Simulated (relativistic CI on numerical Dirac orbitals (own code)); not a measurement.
Crystal-field levels of Bk⁴⁺, 5f7

Calculated by Dirac-Coulomb-Breit CI, KLI orbitals optimised for each configuration, model QED (radiative potential, 1s self-energy scaled to tabulated hydrogen-like ionisation energies), one configuration in a parametric crystal field, unscaled Slater integrals (own radial code). With so little scaling, terms lie 10 to 35 % too far apart, which can change the order of excited levels.

Field parameters in Wybourne normalisation. The field is a parameter set, without covalency.

S and J are read from ⟨S²⟩ = S(S + 1) and ⟨J²⟩ = J(J + 1) of each level; they are not fictitious spins.

D3d, B20 = 4120, B40 = -280, B43 = 2190, B60 = -100, B63 = -1950, B66 = -570 cm⁻¹, the lowest 10 levels:

```tsv
E (cm⁻¹)	Degeneracy	Irrep	S	J
0.0	2	Γ4	3.34	3.50
35.0	2	Γ4	3.35	3.50
57.4	2	Γ5+Γ6	3.35	3.50
68.5	2	Γ4	3.35	3.50
24629	2	Γ4	2.16	3.52
25417	2	Γ4	2.18	3.52
25869	2	Γ5+Γ6	2.17	3.52
26120	2	Γ4	2.18	3.52
28256	2	Γ4	2.36	2.63
28751	2	Γ5+Γ6	2.37	2.61
```

Principal g values of the ground doublet: 0.06, 0.06, 13.64.

D3d, B20 = -2930, B40 = -5960, B43 = 3530, B60 = -840, B63 = -1370, B66 = -1430 cm⁻¹, the lowest 10 levels:

| E (cm⁻¹) | Degeneracy | Irrep | S | J |
| --- | --- | --- | --- | --- |
| 0.0 | 2 | Γ4 | 3.35 | 3.50 |
| 13.1 | 2 | Γ5+Γ6 | 3.35 | 3.50 |
| 31.9 | 2 | Γ4 | 3.35 | 3.50 |
| 46.7 | 2 | Γ4 | 3.35 | 3.50 |
| 24516 | 2 | Γ4 | 2.13 | 3.51 |
| 25334 | 2 | Γ5+Γ6 | 2.19 | 3.54 |
| 25749 | 2 | Γ4 | 2.17 | 3.54 |
| 25946 | 2 | Γ4 | 2.20 | 3.54 |
| 28051 | 2 | Γ4 | 2.36 | 2.66 |
| 28810 | 2 | Γ5+Γ6 | 2.37 | 2.64 |

Principal g values of the ground doublet: 1.96, 7.78, 7.78.

The next free-ion level lies 25577 cm⁻¹ above the lowest; the field splits the ground level into components whose J stays near 7/2 as long as their spread is small against that gap.

Levels of this model without a field, named by their leading LS term: ⁸S°7/2 0, ⁶P°7/2 25577, ⁶P°5/2 28879, ⁶I°7/2 30176, ⁶P°3/2 31233, ⁶I°9/2 31999, ⁶I°17/2 33474, ⁶I°11/2 33951 cm⁻¹.
